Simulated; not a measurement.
Trial structure: HfF2Cl2, start shape: seesaw, trans F/F.

```xyz
5

Hf    -0.2804    -0.4856     0.0000
F     -0.2804    -0.4856     2.3483
F     -0.2804    -0.4856    -2.3483
Cl     2.5235    -0.4856     0.0000
Cl    -1.6823     1.9426     0.0000
```
Charge 0, spin multiplicity 1.

Q: Where does a relaxation with PBE/def2-TZVP with def2 ECPs, restricted take it?

A: After 9 energy evaluations the energy has fallen by 602.5 kJ/mol and the intended bonds are there, in a shape that is tetrahedral. The end point (C2v): minimum.

Final geometry:
```xyz
5

Hf    -0.0425    -0.0736     0.0000
F     -0.6002    -1.0396     1.5397
F     -0.6002    -1.0396    -1.5397
Cl     2.2931     0.1114     0.0000
Cl    -1.0501     2.0416     0.0000
```

Spin–orbit coupling is left out, which matters for heavy atoms. Bonds are judged by distance (1.2 times the sum of covalent radii, 1.32 for bridging hydrogen, 1.5 where pieces are held stiffly; atoms across a flat four-ring of two O, N, S or halogen bridges, and doubly bridged s-block atoms, are not joined).

The first relaxation and Hessian took around 110 core-seconds (rough).
